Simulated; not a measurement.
All-electron atom: Cd III in [Kr] 4d10. All-electron calculation, scalar-relativistic Kohn-Sham, BLYP, spin-polarised, spherical densities, finite nucleus; Fermi nuclear charge, rms radius 4.6087 fm. Program: a radial shooting solver on a logarithmic mesh with Libxc functionals.

Local quantities along the radius. ELF = 1/(1 + alpha^2) is the electron localisation function; alpha = (tau - tau_W)/tau_unif compares the Pauli kinetic energy density with that of the uniform gas (summed over spins); 4 pi r^2 rho is in e/bohr; s = |grad rho|/(2 (3 pi^2)^(1/3) rho^(4/3)) is the reduced gradient; r v_xc is r times the local exchange-correlation potential of spin up (hartree bohr). tau is taken from the large components.

r (bohr)    ELF    alpha  4 pi r^2 rho       s    r v_xc
0.001046  0.999  0.02284         1.459  0.7411  -0.09781
0.001384  0.999  0.02274         2.386  0.6557   -0.1092
0.001846  0.999  0.02323         3.914  0.5918   -0.1256
0.002443  0.999  0.02444         6.244  0.5485   -0.1471
0.003258  0.999  0.02672         9.900  0.5199   -0.1756
0.00431   0.999  0.03045         15.12  0.5056   -0.2104
0.005749  0.999  0.03683         22.58  0.5038   -0.2538
0.007607  0.998  0.04743         31.92  0.5149   -0.3031
0.01015   0.996  0.06724         42.97  0.5410   -0.3594
0.01342   0.989   0.1052         53.26  0.5827   -0.4159
0.0179    0.965   0.1907         60.33  0.6434   -0.4694
0.02369   0.869   0.3880         61.20  0.7089   -0.5097
0.0316    0.582   0.8474         56.61  0.7262   -0.5359
0.04181   0.332    1.419         53.01  0.5802   -0.5577
0.05531   0.381    1.274         58.21  0.3434   -0.6269
0.07378   0.647   0.7382         71.79  0.2928   -0.7709
0.09761   0.759   0.5630         78.12  0.4041   -0.8732
0.1302    0.583   0.8465         66.39  0.5338   -0.8919
0.1723    0.312    1.486         53.40  0.4154   -0.8773
0.2298    0.510   0.9798         58.54  0.2140    -1.036
0.304     0.759   0.5638         62.12  0.3503    -1.188
0.4055    0.653   0.7290         41.01  0.6425    -1.117
0.5365    0.199    2.005         20.29  0.6471   -0.9352
0.7155    0.484    1.032         19.14  0.2068    -1.067
0.9467    0.767   0.5515         19.65  0.3908    -1.210
1.263     0.658   0.7214         12.13  0.6836    -1.121
1.671     0.374    1.295         4.978   1.073   -0.9201
2.211     0.126    2.629         1.462   1.779   -0.6982
2.948     0.022    6.638        0.2731   3.547   -0.5348
3.901     0.002    24.41       0.02872   8.966   -0.3918
5.203     0.000    177.3      0.001094   32.31   -0.1890

On this mesh the ELF has minima near r = 0.048, 0.17, 0.54 bohr, which separate the shells, and maxima near 0.098 (0.76), 0.35 (0.76), 0.95 (0.77).

Self-consistent cycle (total energy in hartree, residual of the potential): 1: -5588.172753, 8e+00; 2: -5592.857740, 4e+00; 3: -5594.097093, 5e-01; 4: -5594.090637, 6e-01; 5: -5594.147324, 3e-02; 6: -5594.147659, 7e-03; 7: -5594.147644, 5e-04; 8: -5594.147639, 3e-04; 9: -5594.147639, 3e-04; 10: -5594.147639, 2e-04; 11: -5594.147639, 1e-05; 12: -5594.147639, 2e-06; 13: -5594.147639, 4e-07; 14: -5594.147639, 1e-08; 15: -5594.147639, 2e-08; 16: -5594.147639, 7e-09.

The run behind this needed 0.29 s (wall time) on one thread (processor not recorded).
